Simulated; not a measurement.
Values are calculated unless marked as measured or tabulated.
Species: Ts. Configuration: [Rn] 5f14 6d10 7s1 7p5 6f1 (a chosen configuration; the ground configuration is not known). Level of theory: non-relativistic Kohn-Sham, r2SCAN, spin-unpolarised, spherical densities, point nucleus; meta-GGA in the generalised Kohn-Sham scheme; relativity is left out, which matters for an element this heavy (a radial shooting solver on a logarithmic mesh with Libxc functionals).

Normalised radial functions P(r) = r R(r), r in bohr:

```
   r/bohr * 5f (the largest magnitude, 1.46, reaches the edge; | marks zero)
0.0009044                             *
 0.001096                             *
 0.001317                             *
 0.001596                             *
 0.001918                             *
 0.002306                             *
 0.002794                             *
 0.003359                             *
 0.004037                             *
 0.004892                             *
  0.00588                             *
 0.007068                             *
 0.008564                             *
  0.01029                             *
  0.01247                             *
  0.01499                             *
  0.01802                             *
  0.02184                             *
  0.02625                             *
  0.03155                             |*
  0.03823                             |*
  0.04595                             | *
  0.05523                             |  *
  0.06692                             |    *
  0.08044                             |       *
  0.09747                             |          *
   0.1172                             |             *
   0.1408                             |               *
   0.1706                             |               *
   0.2051                             |           *
   0.2465                             |     *
   0.2987                         *   |
   0.3591              *              |
   0.4351      *                      |
    0.523  *                          |
   0.6286    *                        |
   0.7617         *                   |
   0.9156                *            |
    1.101                     *       |
    1.333                         *   |
    1.603                            *|
    1.927                             *
    2.334                             *
    2.806                             *
      3.4                             *
    4.087                             *
    4.912                             *
    5.952                             *
    7.155                             *
      8.6                             *
    10.42                             *
    12.53                             *
    15.06                             *
    18.24                             *
    21.93                             *
    26.57                             *
    31.94                             *
    38.39                             *
    46.52                             *
    55.91                             *
```

5f: eigenvalue -184.37 eV, 1 radial node at r = 0.276 bohr, <r> = 0.603 bohr, 90 % of the charge inside 0.892 bohr.

Run time: the calculation behind this took 0.45 s of wall time on one thread (processor not recorded).
